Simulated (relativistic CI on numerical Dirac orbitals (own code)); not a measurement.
**Rf LXV: q coefficients and field-shift factors**

Computed by Dirac-Coulomb-Breit CI, orbitals from a KLI potential per configuration, derivatives by finite differences, unscaled Slater integrals, QED left out (own radial code, finite nucleus).

Configuration list (outside the closed core [Ar] 3d10 4s2): 4p6 4d4, 4p6 4d3 4f, 4p5 4d5, 4p6 4d2 4f2, 4p6 4d2 5s2. Levels of other configurations are missing.

With x = (α/α₀)² − 1 an excitation energy changes as ω = ω₀ + qx; K = 2q/ω₀ is the relative enhancement. Terms are leading LS components, so labels can repeat. The field-shift factor is F = δν/δ⟨r²⟩ for the transition from the lowest level.

Lowest level 4p6 4d4 3P_0.

```
       Level  ω₀ (cm⁻¹)   q (cm⁻¹)     K  F (GHz/fm²)
4p6 4d4 5D_1     828275     917500  2.22          147
4p6 4d4 1G_4     897141     912800  2.03          149
4p6 4d4 5D_2     916769     921300  2.01          151
4p6 4d4 3F_3     932367     919300  1.97          151
4p6 4d4 5D_2    1699636   1.83e+06  2.15          295
4p6 4d4 5D_0    1703337  1.836e+06  2.16          296
4p6 4d4 3H_4    1723944  1.833e+06  2.13          297
4p6 4d4 5D_3    1732389  1.836e+06  2.12          297
4p6 4d4 3H_5    1754220  1.828e+06  2.08          297
4p6 4d4 1I_6    1773678  1.826e+06  2.06          298
4p6 4d4 3D_1    1781212  1.838e+06  2.06          300
4p6 4d4 3F_3    1792729  1.829e+06  2.04          299
4p6 4d4 3G_4    1803325  1.832e+06  2.03          300
4p6 4d4 3F_2    1809855  1.834e+06  2.03          300
4p6 4d4 3F_2    1872635  1.836e+06  1.96          303
4p6 4d4 3F_4    1902613  1.837e+06  1.93          304
4p6 4d4 1D_2    1973522  1.845e+06  1.87          308
4p6 4d4 1S_0    2065160  1.853e+06  1.79          313
4p6 4d4 5D_4    2597880  2.751e+06  2.12          446
4p6 4d4 5D_3    2601737   2.75e+06  2.11          446
4p6 4d4 3D_1    2627582  2.751e+06  2.09          447
4p6 4d4 3G_5    2642960   2.75e+06  2.08          447
4p6 4d4 3H_6    2647715  2.747e+06  2.07          447
```

At this charge energies of transitions that change n are usually good to better than 1 %, and those within a shell (Δn = 0) to a few per cent.
